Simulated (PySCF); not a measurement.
# Po⁺ (polonium, charge +1) across methods

[Xe] 4f14 5d10 6s2 6p3, high-spin 4S determinant. Calculation: PySCF 2.14, in x2c-TZVPPall; scalar relativity by spin-free X2C-1e.

```csv
method,E (hartree),mean ε 6s α (eV),mean ε 6s β (eV),mean ε 6p α (eV),Σ⟨r²⟩ (bohr²),⟨S²⟩
UHF,-22191.26070,-32.866,-26.403,-17.959,62.73,3.755
LDA,-22184.37,-25.808,-24.240,-13.949,62.29,3.751
wB97M-V,-22196.17,-30.297,-26.998,-17.140,62.33,3.752
PBE,-22197.57,-25.585,-23.731,-13.849,62.34,3.751
PBE0,-22197.26,-27.658,-24.726,-15.059,62.20,3.752
r2SCAN,-22197.49,-26.382,-23.732,-14.288,62.16,3.753
revPBE,-22198.14,-25.533,-23.574,-13.816,62.26,3.751
r2SCANh,-22197.38,-27.123,-24.147,-14.721,62.14,3.753
```

Spin-orbit coupling, which splits the p, d and f shells strongly at this Z, is absent. Spin-orbit coupling is strong in this species (close to jj coupling), so the high-spin LS determinant is a model state, not a physical level.
